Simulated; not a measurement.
Series (Me2GaX)2: PBE0-D4/def2-TZVP single points on relaxed structures, gas phase. Core potentials for Sb, Te, no spin–orbit coupling. Binding counts from free atoms in the multiplicity of their measured ground term, without zero-point energy. The structures are stationary points that may keep the symmetry of their start.

| species | atoms | state | geometry | HOMO (eV) | LUMO (eV) | gap (eV) | binding per atom (eV) | point group (within 0.1 Å) |
| --- | --- | --- | --- | --- | --- | --- | --- | --- |
| (Me2Ga-mu-Br)2 (C4H12Br2Ga2) | 20 | singlet | r2SCAN-D4/def2-SVP | -7.59 | 0.02 | 7.61 | 3.62 | – |
| (Me2Ga-mu-CCH)2 (C8H14Ga2) | 24 | singlet | PBE-D4/def2-SVP | -7.28 | -1.11 | 6.17 | 4.05 | – |
| (Me2Ga-mu-NCS)2 (C6H12Ga2N2S2) | 24 | singlet | r2SCAN-D4/def2-SVP | -7.28 | -1.56 | 5.72 | 4.06 | – |
| (Me2Ga-mu-SbH2)2 (C4H16Ga2Sb2) | 24 | singlet | r2SCAN-D4/def2-SVP | -6.49 | -1.59 | 4.90 | 3.30 | C2 |
| (Me2Ga-mu-SMe)2 (C6H18Ga2S2) | 28 | singlet | PBE-D4/def2-SVP | -7.01 | -0.07 | 6.94 | 3.75 | – |
| (Me2Ga-mu-TeMe)2 (C6H18Ga2Te2) | 28 | singlet | PBE0-D4/def2-SVP | -6.45 | -0.83 | 5.62 | 3.65 | Cs |

The gap (eV) runs from 4.90 ((Me2Ga-mu-SbH2)2) to 7.61 ((Me2Ga-mu-Br)2).

Time and hardware: 17 of the runs behind this (inputs of 20 to 28 atoms) needed 14 s to 2.5 min of wall time each (median 44 s), on 4 threads of Arm Neoverse V1 or Arm Neoverse V2. The hosts were shared with other jobs. The program was a development build.
